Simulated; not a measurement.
Reaction (ligand exchange at the In–F bond): `[CH3][In]([OH])[F]` + NH₃ → `[CH3][In]([NH2])[OH]` + H–F

Calculated with an electronic-structure code (gas phase, PBE0-D4/def2-TZVP geometries, no zero-point term in ΔE). CCSD(T)/CBS adds triple-zeta CCSD(T) − MP2 to the extrapolated MP2 energy (def2 sets, frozen cores). This one scheme is used for every species. Functionals use def2-TZVPP. def2 core potentials past Kr. For In outer-core shells are correlated without core-valence functions, which leaves a few kJ/mol of doubt a bond. One conformer a species, not always the lowest.

```tsv
level	ΔE (kcal/mol)
r2SCAN0	14.8
CCSD/def2-TZVPP	12.7
```

**Question.** What does CCSD(T)/CBS give? (Estimate.)

**Answer.** The calculation gave: +12.6 kcal/mol. The listed levels differ from it by 2.2, 0.1 kcal/mol.

**Question.** What do rigid-rotor, harmonic-oscillator terms from PBE0-D4/def2-TZVP frequencies (298.15 K, 1 bar) make of the CCSD(T)/CBS value? (Estimate.)

**Answer.** The calculation gave: ΔZPE = -1.3 kcal/mol, ΔH = +11.6 kcal/mol, ΔS = -6 J/(mol·K), ΔG = +12.0 kcal/mol. Modes under 50 cm⁻¹ make the entropy rough.

Largest T1 diagnostic among the species: 0.016.

From BLYP to BHLYP (50 % exact exchange), in def2-TZVPP and without D4, ΔE moves by −1.7 kcal/mol. At CCSD(T), def2-SVP lies +3.7 kcal/mol from the extrapolated value and def2-TZVPP −0.2 kcal/mol. Leaving LDA and LC-ωPBE aside and taking each functional with its dispersion term where it has one, the values, not all of them listed here, spread over 4.8 kcal/mol, from PBE-QIDH to B97M-V. LDA lies −3.4 kcal/mol from PBE without D4.

CCSD(T)/CBS has its own doubt, a few kJ/mol and more with outer-core shells, so smaller differences from it don't rank the levels.

Wall times of runs on species here (2 to 10 atoms): PBE0-D4/def2-TZVPP single point (4 runs), 0.15 to 3.1 s each; CCSD(T)/def2-SVP single point (4 runs), 0.15 to 6 s each; PBE0-D4/def2-TZVP relaxation (4 runs), 0.76 to 24 s each; CCSD(T)/def2-TZVPP single point (4 runs), 0.25 s to 2.5 min each. They ran on 2 to 4 threads of AMD EPYC 7R13 or Arm Neoverse V2 (where recorded). Some hosts were shared with other jobs. The program was a development build.
